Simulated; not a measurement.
Computed with an electronic-structure code on PBE0-D4/def2-TZVP structures; ΔE is electronic, products minus reactants. CBS: MP2 limit from def2 TZ/QZ plus the TZ coupled-cluster correction, frozen cores. Functionals use def2-TZVPP. For Ge outer-core shells are correlated without core-valence functions, which leaves a few kJ/mol of doubt a bond. Scalar relativity is left out up to krypton. One conformer a species, not always the lowest.

Reaction (formal exchange of groups at a Ge–S bond): `[Cl][GeH2][S][GeH3]` + `C=CC` → `C/C=[CH]/[GeH3]` + `[SH][GeH2][Cl]`

Task: Is it downhill or uphill in electronic energy at CCSD(T)/CBS, and by how much? (Best estimate.)

Result: the program gave: Uphill: ΔE = +63.5 kJ/mol.

Task: What do these levels give: r2SCANh-D4, ωB97X-V, r2SCANh, RPA@PBE/def2-TZVPP, MP2/def2-SVP, CCSD/def2-SVP? (Best estimate.)

Result: The calculation gave: r2SCANh-D4 65.4, ωB97X-V 63.0, r2SCANh 64.7, RPA@PBE/def2-TZVPP 57.1, MP2/def2-SVP 62.1, CCSD/def2-SVP 60.6 kJ/mol.

Largest T1 diagnostic among the species: 0.011.

Leaving LDA and LC-ωPBE aside and taking each functional with its dispersion term where it has one, the values, not all of them listed here, spread over 7.8 kJ/mol, from CAM-B3LYP-D4 to BHLYP-D4. From BLYP to BHLYP (50 % exact exchange), in def2-TZVPP and without D4, ΔE moves by +4.6 kJ/mol. The D4 term adds +5.4 kJ/mol with B3LYP and +2.9 kJ/mol with PBE0; it sums over pairs of atoms, weighted by their polarisabilities, and B3LYP, whose exchange is more repulsive, gets the larger term.

B3LYP here is the variant with VWN-RPA as its local correlation; programs differ in this.

Wall times of runs on species here (6 to 12 atoms): LC-wPBE/def2-TZVPP single point (2 runs), 1.2 to 2.8 s each on 4 threads; CAM-B3LYP-D4/def2-TZVPP single point (4 runs), 1.4 to 3.8 s each on 2 to 4 threads; wB97X-V/def2-TZVPP single point (4 runs), 2.8 to 8.5 s each on 2 to 4 threads; PBE0-D4/def2-TZVP vibrational analysis (4 runs), 38 s to 2.7 min each on 2 to 4 threads. They ran on AMD EPYC 9R45 or Arm Neoverse V1 (where recorded). Some hosts were shared, so the times are rough. The program was a development build.
